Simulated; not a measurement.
Computed with an electronic-structure code on PBE0-D4/def2-TZVP structures; ΔE is electronic, products minus reactants. CCSD(T)/CBS adds triple-zeta CCSD(T) − MP2 to the extrapolated MP2 energy (def2 sets, frozen cores). This one scheme is used for every species. Functionals use def2-TZVPP. HSE06 is defined as in plane-wave codes. One conformer a species, not always the lowest.

Consider the ligand exchange at the Si–C bond: `C=C[SiH](O)O` + `S[SiH2]Cl` → `O[SiH](O)S[SiH2]Cl` + `C=C`.

Is it downhill or uphill in electronic energy at CCSD(T)/CBS, and by how much? (Best estimate.)

Computed: Downhill: ΔE = -66.5 kJ/mol.

What do these levels give: PBE-D4, BLYP-D4, ωB97M-V, r2SCAN0, HSE06, CAM-B3LYP, HF/def2-SVP, MP2/def2-SVP, CCSD/def2-SVP, MP2/def2-QZVPP, SCS-MP2/def2-QZVPP, CCSD/CBS(def2)? (An estimate is asked.)

Computed: PBE-D4 -67.9, BLYP-D4 -64.7, ωB97M-V -65.2, r2SCAN0 -67.6, HSE06 -64.9, CAM-B3LYP -57.8, HF/def2-SVP -54.9, MP2/def2-SVP -60.2, CCSD/def2-SVP -56.1, MP2/def2-QZVPP -69.6, SCS-MP2/def2-QZVPP -65.7, CCSD/CBS(def2) -64.9 kJ/mol.

Largest T1 diagnostic among the species: 0.012.

The D4 term adds −6.9 kJ/mol with B3LYP and −3.9 kJ/mol with PBE0; it sums over pairs of atoms, weighted by their polarisabilities, and B3LYP, whose exchange is more repulsive, gets the larger term. Leaving LDA and LC-ωPBE aside and taking each functional with its dispersion term where it has one, the values, not all of them listed here, spread over 7.2 kJ/mol, from r2SCAN0-D4 to B2PLYP. At CCSD(T), def2-SVP lies +10.0 kJ/mol from the extrapolated value and def2-TZVPP +4.2 kJ/mol.

B3LYP here is the variant with VWN-RPA as its local correlation; programs differ in this.

Wall-clock times of runs on species here (6 to 11 atoms): BLYP-D4/def2-TZVPP single point (4 runs), 0.5 to 7.5 s each on 2 to 4 threads; PBE0-D4/def2-TZVP vibrational analysis (4 runs), 12 s to 2.1 min each on 2 to 4 threads, plus one NVIDIA H100 GPU for one of the runs. They ran on AMD EPYC 7R13 or Arm Neoverse V2 (where recorded). Some hosts and some GPUs were shared, so the times are rough. The program was a development build.
